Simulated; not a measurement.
Species: Si₂H₃, charge 0, doublet. Si2H3 (SMILES [Si][SiH3], doublet).
B3LYP-D3(BJ)/def2-TZVP minimum from the program:
```xyz
5

Si     1.3556    -0.0430     0.0636
Si    -1.0216     0.0376    -0.0641
H     -1.6200     1.3803    -0.2902
H     -1.3972    -0.3963     1.3167
H     -1.6584    -0.9078    -1.0196
```
Charge 0, spin multiplicity 2.

Total energies in cc-pV(T+d)Z, 11 correlated electrons, 10 frozen orbitals. Radicals and triplets start from unrestricted determinants; spin-orbit coupling is neglected. Correlated methods leave the cores frozen. No relativity. The UHF reference of H3Si2 ([Si][SiH3], doublet) is spin-contaminated (<S^2> up to 0.28 over the pure value in the sets run).

```
method    program  energy (Eh)  minus CCSDT(Q) (mEh)
--------  -------  -----------  --------------------
HF        unnamed   -579.55587                257.17
MP2       unnamed   -579.75295                 60.08
CCSD      unnamed   -579.80167                 11.36
CCSD(T)   unnamed   -579.81084                  2.19
CCSDT(Q)  unnamed   -579.81303                  0.00
```

Rough core times of the program's runs on a shared machine: CCSD(T) 7 min, CCSDT(Q) 40 min.
